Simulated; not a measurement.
Harmonic frequencies (cm⁻¹) at PBE0-D4/def2-TZVP from the program: 67, 119, 177, 356, 420, 583, 680, 741, 974, 994, 1252, 1355, 1411, 1468, 1473, 3082, 3177, 3181.

Each molecule was computed in one conformer, which needn't be the lowest.

Q: Which molecule is it?
A. `CSB(F)F`
B. `NB(N)Br`
C. `FBSCF`
D. `COBS`

A: A.

Wall-clock times of runs on species here: PBE0-D4/def2-TZVP vibrational analysis (4 runs), 29 s to 3.2 min each. They ran on 2 threads of AMD EPYC 7R13 or Arm Neoverse V1 (where recorded), plus one NVIDIA H100 GPU for one of the runs. Some shared hosts and GPUs; development build.
